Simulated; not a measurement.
Results of a calculation; reference values are marked as such.
Fractional charge and spin in the 6s shell of nobelium: the spin-up occupation runs from 0 to 1 and the spin-down occupation from 0 to 1; the fullest corner is No3+, [Xe] 4f14 5d10 5f(up 6.5, down 6.5) 6p6 6s(up 1, down 1). Level of theory: scalar-relativistic Kohn-Sham, PBE, spin-polarised, spherical densities, finite nucleus; Fermi nuclear charge, rms radius of each element as measured or else 0.836 A^(1/3) + 0.57 fm (a radial shooting solver on a logarithmic mesh with Libxc functionals). Energy (eV) above the fullest corner. The planes named below are the two flat planes that join the four corners, with an edge along up + down = one added electron.

| down \ up | 0 | 0.5 | 1 |
|---|---|---|---|
| 0 | 219.961 | 158.776 | 101.637 |
| 0.5 | 158.776 | 101.846 | 48.881 |
| 1 | 101.637 | 48.881 | 0.000 |

Corners above the fullest one (they belong to No4+ and the next ion): (up 1, down 0) 101.64 eV, (up 0, down 1) 101.64 eV, (up 0, down 0) 219.96 eV. With half an added electron in each spin the energy lies 0.209 eV from the planes, and with half an added electron in spin up alone -2.023 eV. The planes are only a guide here: the flat-plane condition holds for ground states with one frontier orbital, while this shell lies below other occupied shells, so the corners above the fullest one are inner-hole states and not the ground states of those ions.

Run times: 6 timed runs behind this took 0.31 to 0.34 s of wall time each (median 0.32 s), on one thread of Arm Neoverse V2. The hosts were shared with other jobs.
